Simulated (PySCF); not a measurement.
**Dipole moment and polarisability of Ga(SbMe3)H3**

Ga(SbMe3)H3, C3H12GaSb.
Cartesian coordinates in Å at the PBE0-D3(BJ)/def2-SVP level; atoms count from 1:
```
atom  x, y, z in Å
Ga1    0.027    0.017   -2.883
Sb2   -0.008   -0.002   -0.129
C3     1.130    1.492    0.911
C4    -1.879    0.237    0.898
C5     0.714   -1.745    0.897
H6     1.024    1.360    1.997
H7     0.770    2.489    0.622
H8     2.188    1.402    0.629
H9    -2.323    1.203    0.622
H10   -2.564   -0.567    0.596
H11   -1.719    0.199    1.984
H12    0.120   -2.617    0.592
H13    1.763   -1.918    0.623
H14    0.633   -1.603    1.984
H15    1.596   -0.044   -3.064
H16   -0.698    1.405   -3.099
H17   -0.802   -1.307   -3.121
```

Level: PBE0/def2-SVPD (PySCF), static field, nuclei fixed, core orbitals frozen in the response. The polarisability tensor in these axes (au):

```
x   113.06  -0.02  -0.41
y    -0.02 113.10  -0.18
z    -0.41  -0.18 136.70
```

**Question.** What are the eigenvalues, a third of the trace, and Δα (Δα² = ½Σ(αi − αj)² over the three pairs)?

**Answer.** Principal values 113.04, 113.11 and 136.71 au; mean 120.95 au = 17.92 Å³ = 19.94 × 10⁻⁴⁰ C²·m²/J; Δα = 23.63 au (20 % of the mean).

**Question.** What is the dipole moment, and where does it point?

**Answer.** (-0.06, -0.03, 4.92) D, 4.92 D in size, pointing from the negative to the positive side. Measured along this direction, the outermost atoms are H17, H16 and H15 at the negative end and H11, H14 and H6 at the positive end.

**Question.** Rayleigh depolarisation ratio (linearly polarised light, static tensor)?

**Answer.** ρ = 3Δα²/(45ᾱ² + 4Δα²) = 1675.5/(658299 + 2234.0) = 0.00254.

**Question.** How large is μ²/3kT at 350 K beside α?

**Answer.** In Gaussian units μ²/3kT = 167.21 Å³ against 17.92 Å³, a ratio of 9.33; the Debye molar polarisation (4π/3)N_A(α + μ²/3kT) is 467.0 cm³/mol, leaving out the vibrational part.

**Question.** What would n − 1 = 2πNα be for an ideal gas of these molecules at 298.15 K and 1 atm, electronic part alone?

**Answer.** N = p/kT = 2.4615 × 10¹⁹ cm⁻³, so n − 1 = 2π × N × 17.92 × 10⁻²⁴ cm³ = 2772 × 10⁻⁶ at long wavelengths, for an ideal gas.

Isolated species at its PBE0-D3(BJ)/def2-SVP geometry, gas phase. Atoms past krypton carry effective core potentials; spin–orbit coupling is left out. The calculation is non-relativistic apart from the core potentials, for gallium too.

Run time: the TDDFT PBE0/def2-SVPD run behind this (17 atoms in its input) took 75 s of wall time on one thread of Arm Neoverse V1, with a peak memory of 1 GiB. The host was shared with other jobs.
